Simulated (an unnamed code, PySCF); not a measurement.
H4FGeN, singlet, geometry from GFN2-xTB, with bond 4-1 at 2.4 times its length. Base run: PySCF with CASSCF(4,3)/STO-3G.

PySCF was given this input:
```python
from pyscf import gto, scf, mcscf
import numpy

mol = gto.Mole()
mol.atom = '''
    Ge   -0.16999883    0.26950503    0.17783452
    N     1.57117145   -0.07690653   -0.09898331
    F    -0.92787990   -1.01905893   -0.70447340
    H    -1.11218411    3.28838441   -1.51788932
    H    -0.76136107    0.09561165    1.55452230
    H     1.85284718   -1.04483087   -0.02617447
    H     2.26377135    0.50756269    0.34280833
'''
mol.basis = 'sto-3g'
mol.verbose = 4
mol.build()

mf = scf.RHF(mol)
mf.kernel()
mc = mcscf.CASSCF(mf, 3, 4)
mc.fix_spin_(ss=0.0)
mc.kernel()
occ = numpy.linalg.eigvalsh(mc.fcisolver.make_rdm1(mc.ci, mc.ncas, mc.nelecas))[::-1]
ss = mc.fcisolver.spin_square(mc.ci, mc.ncas, mc.nelecas)[0]
print('natural occupations', occ.round(4), ' <S^2>', round(ss, 4))
```

Programs used: unnamed code, PySCF; a row that names a program was run with it.

Variants of this job, named by their change:

```
change                                                ΔE vs base (kcal/mol)  natural occupations  <S^2> of the state
----------------------------------------------------  ---------------------  -------------------  ------------------
base                                                                  0.000       2.00 1.14 0.86                0.00
conv_tol = 1e-5                                                       0.006       2.00 1.14 0.86                0.00
code = unnamed; correction = SC-NEVPT2, all electrons                 -56.99                    -                   -
orbitals = fixed (CASCI); correction = SC-NEVPT2                     -57.95       2.00 1.15 0.85                0.00
active space = 10 electrons, 8 orbitals                                 [?]                  [?]                0.00
active space = 6 electrons, 4 orbitals                               -0.001  2.00 2.00 1.14 0.86                0.00
active space = 8 electrons, 6 orbitals                                  [?]                  [?]                0.00
correction = SC-NEVPT2                                               -57.00       2.00 1.14 0.86                0.00
orbitals = fixed (CASCI)                                                [?]       2.00 1.15 0.85                0.00
fix_spin_ = off                                                       0.000       2.00 1.14 0.86                0.00
state_average = 2 states                                              12.25                    -                   -
```

Question: Some entries are withheld; supply them.

Answer: 
- active space = 10 electrons, 8 orbitals, ΔE vs base (kcal/mol): -26.01
- active space = 10 electrons, 8 orbitals, natural occupations: 2.00 1.99 1.98 1.96 1.15 0.86 0.04 0.02
- active space = 8 electrons, 6 orbitals, ΔE vs base (kcal/mol): -16.22
- active space = 8 electrons, 6 orbitals, natural occupations: 2.00 1.99 1.96 1.15 0.86 0.04
- orbitals = fixed (CASCI), ΔE vs base (kcal/mol): 2.23

Active orbitals are taken around the Fermi level unless the row says otherwise; CASSCF can end in different local minima, and two programs can end on different orbitals. State-averaged rows give the lowest state.

The unnamed code warned in this series: the state or the total is in doubt.
